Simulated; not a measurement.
Values are calculated unless marked as measured or tabulated.
Effect of the nuclear size on neutral curium, [Rn] 5f7 6d1 7s2. Level of theory: Dirac Kohn-Sham, LDA (Slater exchange, Perdew-Wang correlation), spin-unpolarised, spherical densities, finite nucleus; open shells are shared between the two j in proportion to 2j + 1; Fermi nuclear charge, rms radius 5.8153 fm (a radial shooting solver on a logarithmic mesh with Libxc functionals). The rms radius is varied about that value; shifts are against it.

rms radius (fm),total energy shift (eV),density at nucleus (e/bohr^3),1s1/2 shift (meV),2s1/2 shift (meV),6s1/2 shift (meV),6p1/2 shift (meV),7s1/2 shift (meV),6d5/2 shift (meV),7p1/2 (empty) shift (meV)
5.1931,-108,9.266e+06,-41200,-7250,-23.6,0.352,-1.58,1.36,0.596
5.2396,-99.9,9.215e+06,-38200,-6720,-21.9,0.326,-1.46,1.26,0.553
5.8153,0,8.633e+06,0.000,0.000,0.000,0.000,0.000,0.000,0.000
6.3154,89.9,8.198e+06,34400,6040,19.7,-0.286,1.32,-1.13,-0.497
7.1761,251,7.564e+06,95900,16900,54.9,-0.781,3.67,-3.16,-1.38

Slopes of the eigenvalues against <r^2> in GHz/fm^2, as finite differences over the two radii next to the reference (eigenvalue slopes, not the field-shift constants of lines): 1s1/2 1410000, 2s1/2 248000, 6s1/2 809, 6p1/2 -11.9, 7s1/2 54.1, 6d5/2 -46.5, 7p1/2 (empty) -20.4.

Cost: 5 timed runs behind this took 0.22 s of wall time each, on one thread (processor not recorded).
